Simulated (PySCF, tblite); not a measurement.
Isomers of C7H13FSi2. Level: GFN2-xTB in tblite, geometry and Hessian alike; calculated harmonic values, unscaled, isolated species. Errors from tens to a few hundred cm⁻¹ against measured bands are possible. Modes of hydrogen on silicon can be 10 to 20 % off. One conformer each.

Electronic energies: PBE0/pcSseg-1 single points on the GFN2-xTB geometries (PySCF, gas phase).

```json
{"SMILES": "C#C[Si@@H](C)C[C@H]1CC[Si@@H]1F", "electronic energy, lowest = 0 (kcal/mol)": "0.0"}
{"SMILES": "C=C[Si@@H]1CC=C([SiH2]C)[C@@H]1F", "electronic energy, lowest = 0 (kcal/mol)": "19.4"}
{"SMILES": "C#CCC[Si]1(CF)C[SiH2]C1", "electronic energy, lowest = 0 (kcal/mol)": "39.7"}
{"SMILES": "CC1=C(F)[SiH2][Si@@H]1C1CCC1", "electronic energy, lowest = 0 (kcal/mol)": "32.7"}
{"SMILES": "CC#C[C@@H]([SiH3])[SiH2]/C=C/CF", "electronic energy, lowest = 0 (kcal/mol)": "57.0"}
{"SMILES": "C=C(C)[C@@H]1[SiH2]C=C[SiH2][C@H]1F", "electronic energy, lowest = 0 (kcal/mol)": "26.1"}
{"SMILES": "F[SiH2]C#C[C@H]([SiH3])C1CCC1", "electronic energy, lowest = 0 (kcal/mol)": "18.3"}
```

Task: How do GFN2-xTB zero-point energies change the relative energies?

Result: 
```
                             SMILES  ZPE (kcal/mol)  of it from modes above 1550 cm⁻¹  electronic (kcal/mol)  with ZPE, lowest = 0 (kcal/mol)  lowest mode (cm⁻¹)  rings
    C#C[Si@@H](C)C[C@H]1CC[Si@@H]1F           109.5                              57.2                    0.0                              0.0                  16      1
      F[SiH2]C#C[C@H]([SiH3])C1CCC1           106.8                              53.8                   18.3                             15.6                 10i      1
   C=C[Si@@H]1CC=C([SiH2]C)[C@@H]1F           107.5                              57.5                   19.4                             17.4                  22      1
C=C(C)[C@@H]1[SiH2]C=C[SiH2][C@H]1F           107.3                              56.3                   26.1                             23.8                  48      1
       CC1=C(F)[SiH2][Si@@H]1C1CCC1           110.1                              54.5                   32.7                             33.2                  29      2
            C#CCC[Si]1(CF)C[SiH2]C1           108.7                              57.3                   39.7                             38.8                  25      1
    CC#C[C@@H]([SiH3])[SiH2]/C=C/CF           103.2                              55.9                   57.0                             50.7                 12i      0
```

The zero-point energies span 6.9 kcal/mol, from `CC#C[C@@H]([SiH3])[SiH2]/C=C/CF` to `CC1=C(F)[SiH2][Si@@H]1C1CCC1`. Slightly imaginary modes are left out of the zero-point energy: `F[SiH2]C#C[C@H]([SiH3])C1CCC1` 10.4i cm⁻¹ and `CC#C[C@@H]([SiH3])[SiH2]/C=C/CF` 12.4i cm⁻¹. The order is unchanged.

Task: And how do the electronic energies of GFN2-xTB itself compare?

Result: `C#C[Si@@H](C)C[C@H]1CC[Si@@H]1F` 30.5; `F[SiH2]C#C[C@H]([SiH3])C1CCC1` 0.0; `C=C[Si@@H]1CC=C([SiH2]C)[C@@H]1F` 51.4; `C=C(C)[C@@H]1[SiH2]C=C[SiH2][C@H]1F` 43.3; `CC1=C(F)[SiH2][Si@@H]1C1CCC1` 51.4; `C#CCC[Si]1(CF)C[SiH2]C1` 78.6; `CC#C[C@@H]([SiH3])[SiH2]/C=C/CF` 64.2 kcal/mol, lowest = 0. Against the energies above, taken from the same isomer `C#C[Si@@H](C)C[C@H]1CC[Si@@H]1F`, the largest difference is 48.8 kcal/mol.

Wall-clock times with 23 atoms in the input: PBE0/pcSseg-1 NMR shielding in PySCF (7 runs), 66 s to 2.5 min each. They ran on one thread of Arm Neoverse N1 or Arm Neoverse V2. The times give a sense of scale. The hosts were shared, so the times are rough.
